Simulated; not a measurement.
C3H6BF (`BC1(F)CC1`) at its PBE0-D4/def2-TZVP geometry, where that method's forces vanish. Total charge 0; spin multiplicity 1.

| atom | x (Å) | y (Å) | z (Å) |
| --- | --- | --- | --- |
| B1 | 0.894 | 0.440 | 1.288 |
| C2 | -0.007 | -0.394 | 0.396 |
| F3 | -0.427 | -1.623 | 0.852 |
| C4 | 0.163 | -0.346 | -1.115 |
| C5 | -1.026 | 0.285 | -0.507 |
| H6 | 1.247 | 1.505 | 0.874 |
| H7 | 1.240 | 0.055 | 2.362 |
| H8 | 0.030 | -1.310 | -1.591 |
| H9 | 0.952 | 0.272 | -1.520 |
| H10 | -1.101 | 1.364 | -0.469 |
| H11 | -1.965 | -0.249 | -0.571 |

Question: For each bond, give half the difference of the two atoms' forces along it (eV/Å; positive pushes the atoms apart) under PBE-D4, r2SCAN-D4, B3LYP-D4, ωB97M-V in def2-TZVPP. (An estimate is asked.)

Answer: Computed: 
```csv
bond,length (Å),PBE-D4,r2SCAN-D4,B3LYP-D4,ωB97M-V
B1–C2,1.517,-0.32,-0.21,-0.13,0.00
B1–H6,1.196,0.07,-0.01,-0.08,-0.11
B1–H7,1.193,0.08,-0.04,-0.12,-0.14
C2–F3,1.377,0.49,0.34,0.39,0.27
C2–C4,1.522,0.31,0.20,0.19,0.07
C2–C5,1.522,0.31,0.20,0.19,0.07
C4–C5,1.477,0.19,0.20,0.28,0.28
C4–H8,1.083,0.06,-0.08,-0.13,-0.12
C4–H9,1.082,0.02,-0.08,-0.12,-0.12
C5–H10,1.082,0.02,-0.08,-0.12,-0.12
C5–H11,1.083,0.06,-0.08,-0.13,-0.12
```

B3LYP here is the variant with VWN-RPA as its local correlation; programs differ in this.

Wall-clock times of runs on this molecule (11 atoms): PBE-D4/def2-TZVPP single point, 1.9 s; PBE0-D4/def2-TZVPP single point, 2 s; r2SCAN-D4/def2-TZVPP single point, 3.4 s; B97M-V/def2-TZVPP single point, 6 s; PBE0-D4/def2-TZVP relaxation, 20 s; PBE0-D4/def2-TZVP vibrational analysis, 1.8 min. They ran on 4 threads of Arm Neoverse V2. The hosts were shared with other jobs. The program was a development build.
